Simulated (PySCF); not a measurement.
## Checking a proposed structure

A compound C₉H₁₀FN gives the data below (simulated from a calculation) and was assigned the structure `N#CC1=C[C@H]2CC[C@]1(F)CC2`.

13C{1H} NMR (computed): δ 150.8 (CH), 121.2 (CH2), 119.8 (C), 78.6 (C), 55.0 (CH), 39.0 (CH2, 2C), 38.5 (CH, 2C).

1H NMR (300 MHz, computed): δ 6.08 (m, 1H), 5.24 (m, 1H), 5.17 (m, 1H), 2.91 (m, 1H), 2.47 (m, 2H), 2.22 (m, 2H), 1.72 (m, 2H).

- shielding tensors at PBE0/pcSseg-1 (GIAO)
- GFN2-xTB structure
- code: PySCF 2.14.0 with density-fitted response routines
- averaged over atoms made equivalent by symmetry, fast rotation or ring inversion, single conformer, gas phase, no relativistic terms

Referencing at the same level of theory: 1H (σ = 31.72 ppm) and 13C (σ = 186.93 ppm) vs TMS.

(1) Compare with the shifts computed for the proposed structure, pairing carbons in order of shift.

(2) Which isomer fits?

Results:

(1) Mapped SMILES: `[N:1]#[C:2][C:3]1=[CH:4][C@H:5]2[CH2:6][CH2:7][C@:8]1([F:9])[CH2:10][CH2:11]2` (H(Xn): hydrogen on atom n).

| atom | computed for proposal | given list | difference |
| --- | --- | --- | --- |
| C4 | 158.3 | 150.8 | +7.5 |
| C3 | 128.7 | 121.2 | +7.5 |
| C2 | 118.6 | 119.8 | -1.2 |
| C8 | 97.7 | 78.6 | +19.1 |
| C5 | 34.8 | 55.0 | -20.2 |
| C7 | 34.1 | 39.0 | -4.9 |
| C10 | 34.1 | 39.0 | -4.9 |
| C6 | 28.0 | 38.5 | -10.5 |
| C11 | 28.0 | 38.5 | -10.5 |

The rms difference is 11.3 ppm and the largest -20.2 ppm at C5 (allylic sp3 CH). The carbon types in order of shift don't match either: CH, C, C, C, CH, CH2, CH2, CH2, CH2 for the proposal against CH, CH2, C, C, CH, CH2, CH2, CH, CH in the data. The proposal doesn't fit.

(2) SMILES C=C[C@H]1C[C@@H]2[C@H](C1)[C@]2(F)C#N.

- Carbon types of the structure: 2 × C, 4 × CH, 3 × CH2, which accounts for all hydrogens.
- δC 150.8: alkene CH; an sp2 carbon of a C=C bond.
- δC 121.2: terminal =CH2 carbon; an sp2 carbon of a C=C bond.
- δC 119.8: nitrile carbon; C≡N carbons fall here, among the sp2 signals but without a proton.
- δC 78.6, 38.5: three-membered-ring carbon.

This is the structure that produced the data.

Splittings by 19F in the carbon and heteronuclear signals aren't shown, as no couplings were computed. Shifts are as computed. Against solution values, carbons near 30 ppm lie about +3 ppm off and those near 130 ppm about +5 ppm. Of 1211 compounds with measured shifts, 218 miss one by over three times the rms of a fit or turn the order of signals round; such compounds aren't used in these exercises. Multiplicities follow the n + 1 count of equivalent neighbours, as no J values were calculated; m marks all less simple cases, F and P coupling included.

Of two timed runs behind this (PBE0/pcSseg-1 NMR shielding; inputs of 21 atoms), the shorter needed 69 s of wall time and the longer 76 s, on one thread of Arm Neoverse V1 or Intel Xeon Platinum 8375C. The hosts were shared with other jobs.
